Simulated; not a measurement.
trans-[MnF2(acac)2]- (C₁₀H₁₄F₂MnO₄⁻), 31 atoms. Hardware: 2 threads of AMD EPYC 7R13 on a shared host and a share (18 GiB) of an NVIDIA H100 80GB HBM3.

Correlated methods freeze 21 core orbitals; core or outer-core shells of Mn are correlated, in sets that lack core-valence functions. Single mean-field runs in def2-TZVP are fitted with def2-universal-jkfit.

Problem. How many basis functions does each of these runs have, and roughly what does it cost? PBE-D4/def2-SVP, charge -1 quintet, relaxation, 19 steps; RPA@PBE/def2-SVP, charge -1 quintet, energy, from earlier orbitals; PBE-D4/def2-TZVP, charge -1 quintet, energy and forces, from earlier orbitals; PBE-QIDH/def2-TZVP, charge -1 quintet, energy, from earlier orbitals; MP2/def2-SVP, charge -1 quintet, energy, from earlier orbitals; r2SCAN-D4/def2-TZVP, charge -1 quintet, energy, from earlier orbitals; PBE0-D4/def2-SVP, charge -1 quintet, energy, from earlier orbitals; PBE0-D4/def2-TZVP, charge -1 quintet, energy, from earlier orbitals; PBE-D4/def2-SVP, charge -1 quintet, energy, from earlier orbitals; HF/STO-3G, charge -1 quintet, energy; PBE-D4/def2-SVP, charge -1 quintet, energy with a search over starts.

Solution. Other jobs shared the machine, so times can vary by a factor of up to 3.

```
                                                                          run  functions  fitting or Cholesky vectors  wall time  peak host memory (GiB)
                                         HF/STO-3G, charge -1 quintet, energy        112                         1616      3.1 s                     0.8
            PBE-D4/def2-SVP, charge -1 quintet, energy, from earlier orbitals        325                         3687        8 s                     1.1
               MP2/def2-SVP, charge -1 quintet, energy, from earlier orbitals        325                         3321      8.5 s                    0.94
           RPA@PBE/def2-SVP, charge -1 quintet, energy, from earlier orbitals        325                         3321      8.5 s                     1.7
          PBE0-D4/def2-TZVP, charge -1 quintet, energy, from earlier orbitals        625                         1728        9 s                     1.1
           PBE0-D4/def2-SVP, charge -1 quintet, energy, from earlier orbitals        325                         3321        9 s                     1.1
        r2SCAN-D4/def2-TZVP, charge -1 quintet, energy, from earlier orbitals        625                         1728       11 s                     1.3
PBE-D4/def2-TZVP, charge -1 quintet, energy and forces, from earlier orbitals        625                         1728       12 s                     1.1
         PBE-QIDH/def2-TZVP, charge -1 quintet, energy, from earlier orbitals        625                         1728       14 s                     2.9
         PBE-D4/def2-SVP, charge -1 quintet, energy with a search over starts        325                         3687       16 s                     1.1
                     PBE-D4/def2-SVP, charge -1 quintet, relaxation, 19 steps        325                         3687    2.5 min                     1.1
```
